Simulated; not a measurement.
Species: the bohrium ion Bh2.75+. Configuration: [Rn] 5f14 6d(up 2, down 2) 7s(up 0.25, down 0) (fractional occupations, a model configuration).

Calculated with a radial shooting solver on a logarithmic mesh with Libxc functionals: scalar-relativistic Kohn-Sham, PBE, spin-polarised, spherical densities, point nucleus.

Energy parts (hartree):
| part | energy |
|---|---|
| total | -41567.4324 |
| kinetic | 53653.8124 |
| electron-nucleus | -109502.0867 |
| Hartree | 14906.4699 |
| exchange-correlation | -625.6280 |

Orbitals (lengths in bohr, moments of r in powers of bohr; <r^-3> diverges for s and p1/2; r(max) is where P^2 peaks):
orbital  occ.  eigenvalue (hartree)   <1/r>    r(max)  <r^-3>
1s up       1             -6277.575   169.8  0.005884       -
1s down     1             -6277.575   169.8  0.005884       -
2s up       1             -1250.650   39.96   0.03729       -
2s down     1             -1250.650   39.96   0.03729       -
2p up       3             -964.0135   29.46   0.03390   93470
2p down     3             -964.0134   29.46   0.03390   93470
3s up       1             -331.1969   14.35    0.1073       -
3s down     1             -331.1968   14.35    0.1073       -
3p up       3             -254.3041   11.50    0.1147   24120
3p down     3             -254.3040   11.50    0.1147   24120
3d up       5             -204.0837   10.43   0.09468    2256
3d down     5             -204.0837   10.43   0.09468    2256
4s up       1             -92.60604   6.273    0.2379       -
4s down     1             -92.60593   6.273    0.2379       -
4p up       3             -67.73230   5.191    0.2632    6853
4p down     3             -67.73216   5.191    0.2632    6853
4d up       5             -48.59650   4.661    0.2657   600.3
4d down     5             -48.59635   4.661    0.2657   600.3
4f up       7             -30.15053   4.313    0.2251   140.3
4f down     7             -30.15040   4.313    0.2251   140.3
5s up       1             -23.44424   2.942    0.4777       -
5s down     1             -23.44408   2.942    0.4777       -
5p up       3             -15.31273   2.432    0.5431    1877
5p down     3             -15.31254   2.432    0.5431    1877
5d up       5              -8.51909   2.063    0.6003   142.0
5d down     5              -8.51881   2.063    0.6002   142.0
5f up       7              -2.29369   1.576    0.6858   21.56
5f down     7              -2.29319   1.577    0.6858   21.56
6s up       1              -4.57676   1.289    0.9717       -
6s down     1              -4.57615   1.289    0.9717       -
6p up       3              -2.56118  0.9855     1.187   326.9
6p down     3              -2.55946  0.9863     1.187   327.5
6d up       2              -1.04891  0.6609     1.603   13.41
6d down     2              -1.04329  0.6626     1.600   13.51
7s up    0.25              -1.07475  0.5080     2.257       -
7s down     0              -1.06653  0.5080     2.256       -

The highest occupied level is 6d down at -28.389 eV. The configuration is held as typed, so some empty levels lie below it. Summed over all electrons, <r^2> = 54.62 bohr^2, which gives a Langevin (diamagnetic) susceptibility term of -43.3 x 10^-6 cm^3/mol. Spin moment in Bohr magnetons: 0.25.

Cost: the calculation behind this took 0.54 s on one thread (processor not recorded).
